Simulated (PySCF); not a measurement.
Computed structure and properties of [LrH2]+

System: [LrH2]+ (singlet); start: template (C2v). Method: PySCF 2.14.0, RKS PBE0, Lr Stuttgart RSC 1997 with ECP60, H def2-SVP; non-relativistic Hamiltonian with scalar-relativistic core potentials where named; density fitting; no spin-orbit coupling.

Input of the relaxation:

```python
mol = gto.M(atom='''
Lr     0.00000     0.00000    -0.00671
H      1.96610    -0.00000     0.87319
H     -1.96610     0.00000     0.87319''',
    basis={'Lr': 'Stuttgart RSC 1997', 'H': 'def2-SVP'},
    ecp={'Lr': 'Stuttgart RSC 1997'},
    charge=1, spin=0)
mf = dft.RKS(mol, xc='PBE0')
mf.grids.atom_grid = (50, 194)  # f atoms: unpruned, at least (60, 302)
mf = mf.density_fit()  # fitting sets: Lr AutoAux, H def2-universal-JKFIT
mf.conv_tol = 1e-08; mf.max_cycle = 55
mf.kernel(dm0)  # dm0: converged density of the start geometry
# quasi-Newton relaxation in Cartesian coordinates to a largest gradient under 0.00045 Eh/bohr, steps kept in the point group
```

Run from Python with OMP_NUM_THREADS=2; the lines above give its settings. Where DIIS fails, smearing, a level shift and second-order steps follow.
It took 14 s on 2 threads of Intel(R) Xeon(R) 6975P-C (Granite Rapids) (shared host), from the converged density of the start.

Course of the relaxation:

```csv
step,energy above end (eV),largest force component within the symmetry (eV/Å)
0,0.8654,1.697
1,0.3986,1.293
2,0.1128,1.312
3,0.0148,0.572
4,0.0001,0.016
5,0.0000,0.003
```

Relaxed geometry (C2v):

```xyz
3

Lr    0.0000    0.0000   -0.2103
H     1.4398    0.0000    0.9750
H    -1.4398    0.0000    0.9750
```

| contact | Å |
| --- | --- |
| Lr1–H2 (H) | 1.865 |
| Lr1–H3 (H) | 1.865 |

On the finer grid (75, 302):

| Property | Result |
| --- | --- |
| HOMO | -13.03 eV |
| LUMO | -8.19 eV |
| Dipole about the centre of mass | 3.79 D |
| Set of Mulliken populations of Lr1 outside the core potential | s 4.91, p 12.15, d 10.72, f 14.00 |
| D3(BJ) dispersion energy (not in the energies) | -0.023 eV |

| atom | Mulliken (e) | Löwdin (e) | spin (e) |
| --- | --- | --- | --- |
| Lr1 | 1.23 | 1.16 | 0.00 |
| H2 | -0.11 | -0.08 | 0.00 |
| H3 | -0.11 | -0.08 | 0.00 |

On the grid (50, 194), as all that follows. Harmonic modes: a minimum; lowest 682 cm⁻¹ (negative: unstable), highest 1728 cm⁻¹, zero-point energy 0.256 eV.

Taking off one H (charge -1, singlet; the rest: singlet) in vacuum, both parts rigid, costs 16.41 eV; the small basis without counterpoise inflates it. Most of it is the attraction of opposite charges; other ways to part are cheaper, and one spin state was tried for the rest.

Rigid scan of H along the line from its metal:

(distance to H2 (Å), energy (eV)): (1.56, 0.717), (1.66, 0.280), (1.76, 0.062), (1.86, 0.000), (1.96, 0.049), (2.06, 0.174), (2.26, 0.562), (2.56, 1.275), (2.96, 2.172), (3.46, 3.032)

One start shape was tried, so this needn't be the lowest isomer.

No other spin state of this charge was computed.
